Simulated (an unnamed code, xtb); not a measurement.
CH2AgBrGe: which of two structures lies lower

Structure X is a singlet given by its coordinates and structure Y is `[CH2]=[Ge]([Br])[Ag]`, a singlet. Both are isolated molecules in the gas phase, relaxed with PBE0-D3(BJ)/def2-SVP.

X (Å):

```xyz
6

C    -0.9188    0.8744    1.5144
Ag    0.3541   -0.3026    0.1413
Br    1.5901   -1.8511   -1.2398
Ge    0.0596    2.2272    0.7256
H    -1.9598    0.6671    1.2198
H    -0.6903    0.5123    2.5294
```

Close contacts (Å): C1–Ag2 2.21, C1–Ge4 1.85, Ag2–Br3 2.42, Ag2–Ge4 2.61, C1–H5 1.10, C1–H6 1.10.

Y (Å):

```yaml
atoms:
  - { symbol: C, position_ang: [-0.6293, 2.1241, -1.8598] }
  - { symbol: Ag, position_ang: [1.9114, 0.3103, 0.4303] }
  - { symbol: Br, position_ang: [-1.4449, 2.1405, 1.5080] }
  - { symbol: Ge, position_ang: [-0.0508, 1.5641, -0.2725] }
  - { symbol: H, position_ang: [-1.5594, 2.6877, -1.9705] }
  - { symbol: H, position_ang: [-0.0439, 1.9025, -2.7563] }
```

Quicker runs give these differences E(Y) − E(X): GFN2-xTB +38.3 kJ/mol; HF/STO-3G +212.0 kJ/mol (at GFN2-xTB geometries); r2SCAN-D4/def2-SVP +36.7 kJ/mol (at GFN2-xTB geometries).

**Question.** Estimate E(Y) − E(X) at the level CCSD(T)/def2-SVP + ΔMP2/def2-TZVPP.

**Answer.** Calculated at CCSD(T)/def2-SVP + ΔMP2/def2-TZVPP: E(Y) − E(X) = +20.6 kJ/mol, so structure X lies lower.

Level by level:

```json
{"level": "GFN2-xTB", "geometry": "GFN2-xTB", "E(Y) − E(X) (kJ/mol)": "+38.3", "departure from the last row (kJ/mol)": "+17.7", "job, with rough time for the two": "optimisation"}
{"level": "HF/STO-3G", "geometry": "GFN2-xTB", "E(Y) − E(X) (kJ/mol)": "+212.0", "departure from the last row (kJ/mol)": "+191.4", "job, with rough time for the two": "single point, 4 s"}
{"level": "r2SCAN-D4/def2-SVP", "geometry": "GFN2-xTB", "E(Y) − E(X) (kJ/mol)": "+36.7", "departure from the last row (kJ/mol)": "+16.1", "job, with rough time for the two": "single point, 5.4 s"}
{"level": "PBE0-D3(BJ)/def2-SVP", "geometry": "PBE0-D3(BJ)/def2-SVP", "E(Y) − E(X) (kJ/mol)": "+22.5", "departure from the last row (kJ/mol)": "+1.9", "job, with rough time for the two": "optimisation, 71 s"}
{"level": "HF/def2-SVP", "geometry": "PBE0-D3(BJ)/def2-SVP", "E(Y) − E(X) (kJ/mol)": "+0.6", "departure from the last row (kJ/mol)": "−20.0", "job, with rough time for the two": "part of the CCSD(T) run"}
{"level": "MP2/def2-SVP", "geometry": "PBE0-D3(BJ)/def2-SVP", "E(Y) − E(X) (kJ/mol)": "+40.3", "departure from the last row (kJ/mol)": "+19.7", "job, with rough time for the two": "part of the CCSD(T) run"}
{"level": "CCSD(T)/def2-SVP", "geometry": "PBE0-D3(BJ)/def2-SVP", "E(Y) − E(X) (kJ/mol)": "+33.9", "departure from the last row (kJ/mol)": "+13.3", "job, with rough time for the two": "single point"}
{"level": "CCSD(T)/def2-SVP + ΔMP2/def2-TZVPP", "geometry": "PBE0-D3(BJ)/def2-SVP", "E(Y) − E(X) (kJ/mol)": "+20.6", "departure from the last row (kJ/mol)": "", "job, with rough time for the two": "single point, 86 s"}
```

HF/def2-SVP finds them nearly level. The largest departure from CCSD(T)/def2-SVP + ΔMP2/def2-TZVPP is that of HF/STO-3G, 191.4 kJ/mol. The last row adds to CCSD(T) the change of the MP2 difference between the two basis sets, here −13.3 kJ/mol, a large step that makes the value less sure.

With harmonic frequencies from PBE0-D3(BJ)/def2-SVP (ideal gas, rigid rotor, one conformer each, 298.15 K, 1 atm): on the last row, ΔE + ΔZPE = +22.2 kJ/mol. A mode under 50 cm⁻¹ makes harmonic enthalpies and free energies unreliable, so none is given.

The correlated steps freeze 19 core orbitals; the filled d shell of Br and Ge is correlated; the last core shell of Ag is correlated, in a basis made for valence electrons. Atoms past krypton carry core potentials in the def2 sets, other sets are all-electron and non-relativistic, and no spin–orbit term is included. Run with the unnamed code, xtb 6.7.1; the last row on 2 threads of Arm Neoverse V1 on a shared host.
